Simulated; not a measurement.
```yaml
crystal:
  periodic: [false, false, false]
  atoms:
    - {symbol: N, position_ang: [-0.939878, 1.624679, 0.522795]}
    - {symbol: C, position_ang: [-0.204353, 0.778209, -0.241418]}
    - {symbol: B, position_ang: [1.073463, 0.141904, 0.116474]}
    - {symbol: Al, position_ang: [0.155720, -1.710499, -0.275930]}
    - {symbol: H, position_ang: [-0.644143, 1.814124, 1.464269]}
    - {symbol: H, position_ang: [-1.909514, 1.788322, 0.321444]}
    - {symbol: H, position_ang: [-0.644485, 0.631537, -1.228694]}
    - {symbol: H, position_ang: [1.604190, -0.498132, -0.814937]}
    - {symbol: H, position_ang: [1.684432, 0.268888, 1.135336]}
    - {symbol: H, position_ang: [0.551665, -2.947486, 0.640274]}
    - {symbol: H, position_ang: [-0.661697, -1.948447, -1.619113]}
basis:
  gaussian: {orbitals: def2-SVP, fitting: {mean_field: def2-universal-jkfit}}
magnetization: {spin_polarized: true, initial_magnetization: 0}
hamiltonian: {xc: {name: PBEsol}, dispersion: d3bj}
accuracy: high
scf: {lower_state_search: full}
charge: 1
```

```sh
$ dft run in.yaml --threads 2 --pin off --events-out ev --progress --plain --max-ram 4352MiB
```

Shortened log:

```
Error: YAML parse error: error: line 21 column 1: unknown field `charge`, expected one of crystal, accuracy, basis, kpoints, hamiltonian, magnetization, projection, total_charge, correlation, batch, efield, external_charges, scf, relax, neb, saddle, md, ramp, phonons, dielectric, real_time, elastic, magnetic_configurations, gw, evaluate, workflow, output, checkpoint, execution
  --> <input>:21:1
   |
19 | accuracy: high
20 | scf: {lower_state_search: full}
21 | charge: 1
   | ^ unknown field `charge`, expected one of crystal, accuracy, basis, kpoints, hamiltonian, magnetization, projection, total_charge, correlation, batch, efield, external_charges, scf, relax, neb, saddle, md, ramp, phonons, dielectric, real_time, elastic, magnetic_configurations, gw, evaluate, workflow, output, checkpoint, execution
```

(1) Something in this input is off. What?

Results:

(1) The input holds a key that doesn't belong there. The program refused the input.
